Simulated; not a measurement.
The numbers below are computed, except where a source is named.
Sg+, configuration [Rn] 5f14 6d2.5 7s1 7p1.5 (fractional occupations, a model configuration). Code: a radial shooting solver on a logarithmic mesh with Libxc functionals. Model: non-relativistic Kohn-Sham, TPSS, spin-unpolarised, spherical densities, point nucleus; meta-GGA in the generalised Kohn-Sham scheme; relativity is left out, which matters for an element this heavy.

Normalised radial functions P(r) = r R(r), r in bohr:

r	6p	7p
0.0009044	0.0010	0.0003
0.001245	0.0019	0.0006
0.001729	0.0035	0.0012
0.002381	0.0064	0.0021
0.003279	0.0115	0.0038
0.004552	0.0208	0.0069
0.006268	0.0358	0.0118
0.008701	0.0604	0.0199
0.01198	0.0951	0.0314
0.01663	0.1395	0.0461
0.02291	0.1792	0.0592
0.03155	0.1867	0.0616
0.04379	0.1184	0.0391
0.06031	-0.0413	-0.0137
0.08372	-0.2241	-0.0740
0.1153	-0.2323	-0.0765
0.1588	0.0446	0.0153
0.2204	0.3501	0.1155
0.3035	0.1753	0.0555
0.4214	-0.3809	-0.1279
0.5803	-0.4547	-0.1412
0.7991	0.2211	0.0939
1.109	0.9006	0.2798
1.528	0.9230	0.1415
2.121	0.5058	-0.2361
2.92	0.1601	-0.5388
4.054	0.0263	-0.5595
5.583	0.0019	-0.3299
7.689	0.0000	-0.1133
10.67	0.0000	-0.0183

6p: eigenvalue -48.466 eV, 4 radial nodes at r = 0.0562, 0.153, 0.338, 0.733 bohr, <r> = 1.46 bohr, 90 % of the charge inside 2.09 bohr. 7p: eigenvalue -8.117 eV, 5 radial nodes at r = 0.0562, 0.152, 0.336, 0.717, 1.75 bohr, <r> = 3.95 bohr, 90 % of the charge inside 5.67 bohr.

Timing: the calculation behind this took 0.13 s of wall time on one thread (processor not recorded).
